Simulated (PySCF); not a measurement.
## NQR parameters of `CO[C@@H]1C[C@@H]1Br`, C4H7BrO

Atom-mapped SMILES (the numbers label the heavy atoms): `[CH3:1][O:2][C@@H:3]1[CH2:4][C@@H:5]1[Br:6]`. Each H is labelled by its parent atom. Ha(C4) is cis to O2 on the ring; Hb(C4) is trans to O2 on the ring.

[PySCF integrals, density fitting: field gradients with picture change; PBE0/pcJ-1 (dyall-v2z on Br), two-component X2C with spin–orbit coupling (screened-nuclear two-electron part), gas phase, finite nuclei, PBE0-D3(BJ)/def2-SVP geometry]

Quadrupole moments (barn): 79Br 0.313, 17O -0.02558. With this set bromine couplings come out about 5 to 10 % above microwave values.

**Question.** Give Vzz, the asymmetry η and eQq/h.

**Answer.** 
| nucleus | atoms | Vzz (au) | η | eQq/h (MHz) |
| --- | --- | --- | --- | --- |
| 79Br | Br6 | 8.351 | 0.02 | 614.2 |
| 17O | O2 | 1.959 | 0.97 | -11.77 |

**Question.** Where would the pure NQR of 79Br at Br6 lie?

**Answer.** I = 3/2: ν = ½|eQq/h|(1 + η²/3)^½ = 307 MHz, an estimate for the free molecule; solids mostly lie some per cent lower.

**Question.** What do the heavy atoms' gradients become without picture change, and without relativity?

**Answer.** 
| atoms | with picture change | without | non-relativistic |
| --- | --- | --- | --- |
| Br6 | 8.351 | 8.633 | 7.836 |

Vzz in au. Without picture change the untransformed operator acts on decoupled orbitals, whose amplitude near the nucleus is too large.

Time and hardware: of two timed runs behind this (PBE0/pcJ-1 Br:dyall-v2z NMR shielding; inputs of 13 atoms), the shorter took 65 s of wall time and the longer 3.6 min, on one thread of Arm Neoverse V1. The hosts were shared with other jobs, which can slow a run.
